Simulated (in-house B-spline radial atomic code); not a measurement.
Configurations of Es III (Es2+), with energies counted from [Rn] 5f11. Computed with a radial B-spline atomic code at the basis-set limit: Dirac-Hartree-Fock, average of configuration, Fermi nucleus of rms radius 5.85048 fm. Energies include first-order Breit, QED and recoil terms.

Occupations are held fixed; configurations that lie above the ionisation limit could autoionise.

```json
{"configuration": "[Rn] 5f10 9s1", "E - E(ref) (eV)": "16.748", "highest orbital": "9s1/2", "its <r> (bohr)": "10.55"}
{"configuration": "[Rn] 5f10 5g1", "E - E(ref) (eV)": "17.701", "highest orbital": "5g7/2", "its <r> (bohr)": "9.15"}
{"configuration": "[Xe] 4f14 5d10 5f11 6s2 6p5 9s1", "E - E(ref) (eV)": "39.542", "highest orbital": "9s1/2", "its <r> (bohr)": "10.59"}
{"configuration": "[Xe] 4f14 5d10 5f11 6s2 6p5 10s1", "E - E(ref) (eV)": "41.454", "highest orbital": "10s1/2", "its <r> (bohr)": "15.7"}
{"configuration": "[Xe] 4f14 5d10 5f11 6s2 6p5 8g1", "E - E(ref) (eV)": "43.456", "highest orbital": "8g7/2", "its <r> (bohr)": "28.61"}
{"configuration": "[Xe] 4f14 5d9 5f11 6s2 6p6 9s1", "E - E(ref) (eV)": "153.31", "highest orbital": "9s1/2", "its <r> (bohr)": "10.53"}
{"configuration": "[Xe] 4f14 5d9 5f11 6s2 6p6 10s1", "E - E(ref) (eV)": "155.23", "highest orbital": "10s1/2", "its <r> (bohr)": "15.63"}
{"configuration": "[Xe] 4f14 5d9 5f11 6s2 6p6 8g1", "E - E(ref) (eV)": "157.25", "highest orbital": "8g7/2", "its <r> (bohr)": "28.62"}
```

(1) Order these further configurations by energy, lowest first.
A. [Xe] 4f14 5d10 5f11 6s2 6p5 6d1
B. [Xe] 4f14 5d9 5f11 6s2 6p6 10g1
C. [Xe] 4f14 5d10 5f11 6s2 6p5 10d1
D. [Xe] 4f14 5d10 5f11 6s2 6p5 7s1
E. [Rn] 5f10 10s1

(2) How far above the reference does [Rn] 5f10 8s1 lie?

(3) How far above the reference does [Xe] 4f14 5d10 5f11 6s2 6p5 9g1 lie?

(4) How far above the reference does [Xe] 4f14 5d10 5f11 6s2 6p5 6g1 lie?

## Answers

(1) E (18.672 eV), D (26.034 eV), A (27.811 eV), C (42.736 eV), B (157.94 eV).

(2) 12.922 eV; its least bound orbital is 8s1/2 with <r> = 6.441 bohr.

(3) 43.858 eV; its least bound orbital is 9g7/2 with <r> = 37.11 bohr.

(4) 41.966 eV; its least bound orbital is 6g7/2 with <r> = 14.63 bohr.

Time and hardware: 17 timed runs behind this took 2.2 to 12 s of wall time each (median 3.4 s), on one thread (processor not recorded).
